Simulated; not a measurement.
Results of a calculation; reference values are marked as such.
Ionisation ladder of protactinium, from Pa I to Pa XXII. Each ion is in the ground configuration listed by NIST, and IE = E(next ion) - E(this ion). Code: a radial shooting solver on a logarithmic mesh with Libxc functionals. Model: scalar-relativistic Kohn-Sham, BLYP, spin-polarised, spherical densities, finite nucleus; open shells are filled with parallel spins first (spin-orbit coupling, left out, can overturn this in heavy ions); Fermi nuclear charge, rms radius 5.6995 fm.

| species | configuration | E (hartree) | IE, Delta-SCF (eV) | <r> HOMO (bohr) | IE, NIST (eV) | kind | error (eV) |
|---|---|---|---|---|---|---|---|
| Pa I | [Rn] 5f2 6d1 7s2 | -27191.8491 | 5.442 | 3.28 | 5.9 | semi-emp. | -0.448 |
| Pa II | [Rn] 5f2 7s2 | -27191.6491 | 12.803 | 3.79 | 11.9 | semi-emp. | +0.903 |
| Pa III | [Rn] 5f2 6d1 | -27191.1786 | 18.152 | 2.80 | 18.6 | semi-emp. | -0.448 |
| Pa IV | [Rn] 5f2 | -27190.5115 | 31.212 | 1.49 | 30.9 | semi-emp. | +0.312 |
| Pa V | [Rn] 5f1 | -27189.3645 | 45.367 | 1.39 | 44.3 | theory | +1.067 |
| Pa VI | [Rn] | -27187.6973 | 75.890 | 1.72 | 72 | theory | +3.890 |
| Pa VII | [Hg] 6p5 | -27184.9084 | 88.404 | 1.68 | 85 | theory | +3.304 |
| Pa VIII | [Hg] 6p4 | -27181.6596 | 101.20 | 1.65 | 99 | theory | +2.3 |
| Pa IX | [Hg] 6p3 | -27177.9407 | 117.42 | 1.61 | 111 | theory | +6.4 |
| Pa X | [Hg] 6p2 | -27173.6255 | 131.15 | 1.59 | 137 | theory | -5.8 |
| Pa XI | [Hg] 6p1 | -27168.8058 | 145.01 | 1.56 | 153 | theory | -8.0 |
| Pa XII | [Hg] | -27163.4768 | 190.85 | 1.35 | 187 | theory | +3.9 |
| Pa XIII | [Xe] 4f14 5d10 6s1 | -27156.4632 | 208.49 | 1.34 | 203 | theory | +5.5 |
| Pa XIV | [Xe] 4f14 5d10 | -27148.8014 | 295.50 | 0.869 | 292 | theory | +3.5 |
| Pa XV | [Xe] 4f14 5d9 | -27137.9419 | 320.42 | 0.858 | 316 | theory | +4.4 |
| Pa XVI | [Xe] 4f14 5d8 | -27126.1665 | 345.72 | 0.848 | 342 | theory | +3.7 |
| Pa XVII | [Xe] 4f14 5d7 | -27113.4614 | 371.38 | 0.837 | 369 | theory | +2.4 |
| Pa XVIII | [Xe] 4f14 5d6 | -27099.8135 | 397.38 | 0.828 | 395 | theory | +2.4 |
| Pa XIX | [Xe] 4f14 5d5 | -27085.2100 | 430.85 | 0.818 | 423 | theory | +7.9 |
| Pa XX | [Xe] 4f14 5d4 | -27069.3764 | 458.22 | 0.809 | 460 | theory | -1.8 |
| Pa XXI | [Xe] 4f14 5d3 | -27052.5370 | 485.91 | 0.800 | 488 | theory | -2.1 |
| Pa XXII | [Xe] 4f14 5d2 | -27034.6801 | 513.87 | 0.792 | 518 | theory | -4.1 |

Reference values: NIST Atomic Spectra Database (exp. = measured, semi-emp. = semi-empirical, theory = theoretical value adopted there). Errors are taken from the NIST values before rounding. The ionisation energy per charge of the ion left behind rises most, in proportion, at Pa VI ([Rn]), from 9.073 to 12.648 eV. Against the entries that are not theoretical the mean signed error is -0.4 % and the largest -7.6 %. Open shells are spherical and high-spin; term and fine-structure splittings are not resolved. Spin-orbit splitting is averaged out at the scalar-relativistic level.

Run times: 23 timed runs behind this needed 0.25 to 0.35 s of wall time each (median 0.29 s), on one thread (processor not recorded).
